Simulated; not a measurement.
Reaction (germylene formation by 1,1-elimination): `C[SiH](O)[GeH2][OH]` → `[OH][GeH]` + `C[SiH2]O`

Computed with an electronic-structure code on PBE0-D4/def2-TZVP structures; ΔE is electronic, products minus reactants. CCSD(T)/CBS adds triple-zeta CCSD(T) − MP2 to the extrapolated MP2 energy (def2 sets, frozen cores). This one scheme is used for every species. Functionals use def2-TZVPP. B3LYP here is the variant with VWN-RPA as its local correlation; programs differ in this. For Ge outer-core shells are correlated without core-valence functions, which leaves a few kJ/mol of doubt a bond. Scalar relativity is left out up to krypton. Each species was taken in one conformer, which may not be the lowest.

```csv
level,ΔE (kcal/mol)
r2SCAN-D4,27.5
PBE0-D4,28.2
ωB97X-V,26.6
B2PLYP,21.7
PBE,22.7
B3LYP,17.9
MP2/CBS(def2),26.9
CCSD/CBS(def2),24.3
```

Question: What does CCSD(T)/CBS give? (Best estimate.)

Answer: the program gave: +24.9 kcal/mol. The listed levels differ from it by 2.6, 3.3, 1.7, -3.2, -2.2, -7.0, 2.0, -0.6 kcal/mol.

Largest T1 diagnostic among the species: 0.016.

From PBE to PBE0 (25 % exact exchange), in def2-TZVPP and without D4, ΔE moves by +3.3 kcal/mol. The D4 term adds +3.7 kcal/mol with B3LYP and +2.1 kcal/mol with PBE0; it sums over pairs of atoms, weighted by their polarisabilities, and B3LYP, whose exchange is more repulsive, gets the larger term.

CCSD(T)/CBS has its own doubt, a few kJ/mol and more with outer-core shells, so smaller differences from it don't rank the levels.

Wall times of runs on species here (4 to 13 atoms): PBE0-D4/def2-TZVPP single point (3 runs), 1.1 to 9 s each on 2 threads, plus one NVIDIA H100 GPU for one of the runs; PBE0-D4/def2-TZVP vibrational analysis (2 runs), 14 s to 2.1 min each on 2 threads. The processor was AMD EPYC 7R13 (where recorded). Some hosts and some GPUs were shared, so the times are rough. The program was a development build.
